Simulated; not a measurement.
Values are calculated unless marked as measured or tabulated.
Ra LXXV, configuration [Ne] 3s2 3p2. Level of theory: Dirac Kohn-Sham, LB94 model potential, spin-unpolarised, spherical densities, finite nucleus; open shells fill j = l - 1/2 first; Fermi nuclear charge, rms radius 5.7211 fm (a radial shooting solver on a logarithmic mesh with Libxc functionals).

Unscreened Slater integrals over Kohn-Sham orbitals (hartree). Large and small components are both included. Empty in this configuration: 3p3/2.

F0(3p1/2,3p1/2): 6.6289
F0(3p1/2,3s1/2): 6.3588
G1(3p1/2,3s1/2): 3.8598
F0(3p1/2,2p3/2): 8.6021
G2(3p1/2,2p3/2): 0.96092
F0(3p1/2,2p1/2): 8.9661
G0(3p1/2,2p1/2): 1.0925
F0(3p1/2,3p3/2): 6.2727
G2(3p1/2,3p3/2): 2.9215
F0(3s1/2,3s1/2): 6.1484
F0(3s1/2,2p3/2): 7.9963
G1(3s1/2,2p3/2): 0.83469
F0(3s1/2,2p1/2): 8.2703
G1(3s1/2,2p1/2): 0.85664
F0(3s1/2,3p3/2): 6.0575
G1(3s1/2,3p3/2): 3.8839
F0(2p3/2,2p3/2): 15.713
F2(2p3/2,2p3/2): 7.4716
F0(2p3/2,2p1/2): 17.033
G2(2p3/2,2p1/2): 7.1318
F0(2p3/2,3p3/2): 7.9173
F2(2p3/2,3p3/2): 2.1253
G0(2p3/2,3p3/2): 0.86110
G2(2p3/2,3p3/2): 0.94554
F0(2p1/2,2p1/2): 18.891
F0(2p1/2,3p3/2): 8.2010
G2(2p1/2,3p3/2): 0.91559
F0(3p3/2,3p3/2): 5.9862
F2(3p3/2,3p3/2): 2.9537

The calculation behind this took 0.09 s of wall time on one thread (processor not recorded).
